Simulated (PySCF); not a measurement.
Species: C3H6F2Ge.
Atom-mapped SMILES: `[CH2:1]=[C:2]([GeH3:3])[CH:4]([F:5])[F:6]` (hydrogens: H7, H8 on C1; H9, H10, H11 on Ge3; H12 on C4)

Method used: PBE0-D3(BJ)/def2-SVP geometry optimisation, gas phase (PySCF 2.14.0).

Q: List the bond lengths, angles and torsions at this level.

A: 
| bond | length (pm) | order |
| --- | --- | --- |
| C1=C2 | 133.6 | double |
| C2–Ge3 | 195.7 | single |
| C2–C4 | 149.6 | single |
| C4–F5, C4–F6 | 135.5 | single |
| C1–H7 | 109.4 | single |
| C1–H8 | 109.7 | single |
| Ge3–H9, Ge3–H10, Ge3–H11 | 153.7 | single |
| C4–H12 | 110.5 | single |

Bonds in one row agree within 1 pm and their mean is given. Orders are formal, as drawn. A selection of angles:
| angle | degrees |
| --- | --- |
| C2–C1–H7 | 122.2 |
| C2–C1–H8 | 121.5 |
| H7–C1–H8 | 116.4 |
| C1–C2–Ge3 | 122.4 |
| C1–C2–C4 | 120.0 |
| Ge3–C2–C4 | 117.7 |
| C2–Ge3–H9 | 106.8 |
| C2–Ge3–H10 | 110.4 |
| H9–Ge3–H10 | 110.3 |
| C2–C4–F5 | 110.0 |
| C2–C4–H12 | 113.0 |
| F5–C4–F6 | 106.9 |
| F5–C4–H12 | 108.2 |

Torsions: C1–C2–C4–F5 -131° (anticlinal). The mirror-image conformer, all signs reversed, is as good.

Ge3 (germanium bonded to C and 3 H) is tetrahedral (angles from 106.8° to 110.4°). Of the pairs four or more bonds apart, H8···H12 is among the closest relative to their van der Waals radii: 2.36 Å, 98 % of the sum of Bondi's values. The C–C distances run from 1.336 Å (C1=C2, drawn double) to 1.496 Å (C2–C4, drawn single), a spread of 0.160 Å.

Point group: C1 (no symmetry element, even within 0.4 Å). Stationary, but not proved a minimum. One conformer, not necessarily the lowest.

The run took 67 s of wall time on Arm Neoverse V1, one thread (shared host), and the process peaked at 0.52 GiB of memory. That covers the optimisation of the geometry.
